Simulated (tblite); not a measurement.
Parent: `[CH:1]#[C:2][C@@:3]1([SiH3:4])[CH2:5][C@H:6]1[F:7]`, C5H7FSi.

Structures optimised with GFN2-xTB, isolated species. One conformer each, not checked by frequencies here.

| coordinate of the parent | value |
| --- | --- |
| C1≡C2 | 1.198 Å |
| C2–C3 | 1.428 Å |
| C3–Si4 | 1.897 Å |
| C3–C5 | 1.519 Å |
| C5–C6 | 1.486 Å |
| C6–F7 | 1.362 Å |
| C3–C6 | 1.507 Å |
| C1–C2–C3 | 179.7° |
| C2–C3–Si4 | 114.9° |
| C2–C3–C5 | 116.4° |
| C2–C3–C6 | 117.2° |
| Si4–C3–C5 | 119.7° |
| Si4–C3–C6 | 118.4° |
| C5–C3–C6 | 58.8° |
| C3–C5–C6 | 60.2° |
| C5–C6–F7 | 118.4° |
| C3–C6–C5 | 61.0° |
| C3–C6–F7 | 119.3° |

**Question.** How does the shared frame change in `[CH3:1]/[N:2]=[CH:3]\[C:4]#[C:5][C@@:6]1([SiH3:7])[CH2:8][C@H:9]1[F:10]`, C7H10FNSi? Atoms pair as C1 = C4, C2 = C5, C3 = C6, Si4 = Si7, C5 = C8, C6 = C9, F7 = F10 (parent first).

**Answer.** 
```json
{"parent": "C1≡C2", "relative": "C4≡C5", "value in the relative": "1.207 Å", "change": "+0.009"}
{"parent": "C2–C3", "relative": "C5–C6", "value in the relative": "1.423 Å", "change": "-0.005"}
{"parent": "C3–Si4", "relative": "C6–Si7", "value in the relative": "1.898 Å", "change": "+0.001"}
{"parent": "C3–C5", "relative": "C6–C8", "value in the relative": "1.521 Å", "change": "+0.002"}
{"parent": "C5–C6", "relative": "C8–C9", "value in the relative": "1.484 Å", "change": "-0.002"}
{"parent": "C6–F7", "relative": "C9–F10", "value in the relative": "1.361 Å", "change": "-0.001"}
{"parent": "C3–C6", "relative": "C6–C9", "value in the relative": "1.509 Å", "change": "+0.002"}
{"parent": "C1–C2–C3", "relative": "C4–C5–C6", "value in the relative": "179.5°", "change": "-0.2"}
{"parent": "C2–C3–Si4", "relative": "C5–C6–Si7", "value in the relative": "114.1°", "change": "-0.8"}
{"parent": "C2–C3–C5", "relative": "C5–C6–C8", "value in the relative": "116.7°", "change": "+0.3"}
{"parent": "C2–C3–C6", "relative": "C5–C6–C9", "value in the relative": "117.6°", "change": "+0.4"}
{"parent": "Si4–C3–C5", "relative": "Si7–C6–C8", "value in the relative": "120.1°", "change": "+0.4"}
{"parent": "Si4–C3–C6", "relative": "Si7–C6–C9", "value in the relative": "118.9°", "change": "+0.5"}
{"parent": "C5–C3–C6", "relative": "C8–C6–C9", "value in the relative": "58.7°", "change": "-0.1"}
{"parent": "C3–C5–C6", "relative": "C6–C8–C9", "value in the relative": "60.3°", "change": "+0.1"}
{"parent": "C5–C6–F7", "relative": "C8–C9–F10", "value in the relative": "118.3°", "change": "-0.1"}
{"parent": "C3–C6–C5", "relative": "C6–C9–C8", "value in the relative": "61.1°", "change": "+0.1"}
{"parent": "C3–C6–F7", "relative": "C6–C9–F10", "value in the relative": "119.1°", "change": "-0.2"}
```

Of the parent's bonds, C1–C2 changes most (+0.009 Å). Bonds of the relative outside the shared frame: C1–N2 1.429, N2=C3 1.264, C3–C4 1.417 Å. Point group C1 → C1.

**Question.** How does the shared frame change in `[CH2:1]=[CH:2][CH2:3][C:4]#[C:5][C@@:6]1([SiH3:7])[CH2:8][C@H:9]1[F:10]` with C1–C2–C3–C4 -1°, C8H11FSi? Atoms pair as C1 = C4, C2 = C5, C3 = C6, Si4 = Si7, C5 = C8, C6 = C9, F7 = F10 (parent first).

**Answer.** 
```
   parent   relative  value in the relative  change
    C1≡C2      C4≡C5                1.200 Å  +0.002
    C2–C3      C5–C6                1.429 Å  +0.001
   C3–Si4     C6–Si7                1.895 Å  -0.002
    C3–C5      C6–C8                1.518 Å  -0.001
    C5–C6      C8–C9                1.487 Å  +0.001
    C6–F7     C9–F10                1.363 Å  +0.001
    C3–C6      C6–C9                1.506 Å  -0.001
 C1–C2–C3   C4–C5–C6                 178.8°    -0.9
C2–C3–Si4  C5–C6–Si7                 114.4°    -0.5
 C2–C3–C5   C5–C6–C8                 117.2°    +0.8
 C2–C3–C6   C5–C6–C9                 117.4°    +0.2
Si4–C3–C5  Si7–C6–C8                 119.6°    -0.1
Si4–C3–C6  Si7–C6–C9                 118.5°    +0.1
 C5–C3–C6   C8–C6–C9                  58.9°    +0.1
 C3–C5–C6   C6–C8–C9                  60.2°     0.0
 C5–C6–F7  C8–C9–F10                 118.1°    -0.3
 C3–C6–C5   C6–C9–C8                  60.9°    -0.1
 C3–C6–F7  C6–C9–F10                 119.1°    -0.2
```

No shared bond changes by more than 0.004 Å. Bonds of the relative outside the shared frame: C1=C2 1.319, C2–C3 1.503, C3–C4 1.449 Å. Point group C1 → C1.

**Question.** How does the shared frame change in `[CH2:1]=[CH:2][C:3]#[C:4][C@@:5]1([SiH3:6])[CH2:7][C@H:8]1[F:9]`, C7H9FSi? Atoms pair as C1 = C3, C2 = C4, C3 = C5, Si4 = Si6, C5 = C7, C6 = C8, F7 = F9 (parent first).

**Answer.** 
```json
{"parent": "C1≡C2", "relative": "C3≡C4", "value in the relative": "1.206 Å", "change": "+0.008"}
{"parent": "C2–C3", "relative": "C4–C5", "value in the relative": "1.426 Å", "change": "-0.002"}
{"parent": "C3–Si4", "relative": "C5–Si6", "value in the relative": "1.897 Å", "change": "0.000"}
{"parent": "C3–C5", "relative": "C5–C7", "value in the relative": "1.521 Å", "change": "+0.002"}
{"parent": "C5–C6", "relative": "C7–C8", "value in the relative": "1.486 Å", "change": "0.000"}
{"parent": "C6–F7", "relative": "C8–F9", "value in the relative": "1.363 Å", "change": "+0.001"}
{"parent": "C3–C6", "relative": "C5–C8", "value in the relative": "1.508 Å", "change": "+0.001"}
{"parent": "C1–C2–C3", "relative": "C3–C4–C5", "value in the relative": "179.5°", "change": "-0.2"}
{"parent": "C2–C3–Si4", "relative": "C4–C5–Si6", "value in the relative": "114.6°", "change": "-0.3"}
{"parent": "C2–C3–C5", "relative": "C4–C5–C7", "value in the relative": "116.6°", "change": "+0.2"}
{"parent": "C2–C3–C6", "relative": "C4–C5–C8", "value in the relative": "117.4°", "change": "+0.2"}
{"parent": "Si4–C3–C5", "relative": "Si6–C5–C7", "value in the relative": "119.7°", "change": "0.0"}
{"parent": "Si4–C3–C6", "relative": "Si6–C5–C8", "value in the relative": "118.6°", "change": "+0.2"}
{"parent": "C5–C3–C6", "relative": "C7–C5–C8", "value in the relative": "58.8°", "change": "0.0"}
{"parent": "C3–C5–C6", "relative": "C5–C7–C8", "value in the relative": "60.2°", "change": "0.0"}
{"parent": "C5–C6–F7", "relative": "C7–C8–F9", "value in the relative": "118.3°", "change": "-0.1"}
{"parent": "C3–C6–C5", "relative": "C5–C8–C7", "value in the relative": "61.0°", "change": "0.0"}
{"parent": "C3–C6–F7", "relative": "C5–C8–F9", "value in the relative": "119.2°", "change": "-0.1"}
```

Of the parent's bonds, C1–C2 changes most (+0.008 Å). Bonds of the relative outside the shared frame: C1=C2 1.329, C2–C3 1.408 Å. Point group C1 → C1.

These are computed values.

Time and hardware: 4 timed runs behind this (GFN2-xTB geometry optimisation; inputs of 14 to 21 atoms) took 0.28 to 2.2 s of wall time each, on one thread of Arm Neoverse N1. The hosts were shared with other jobs, which can slow a run.
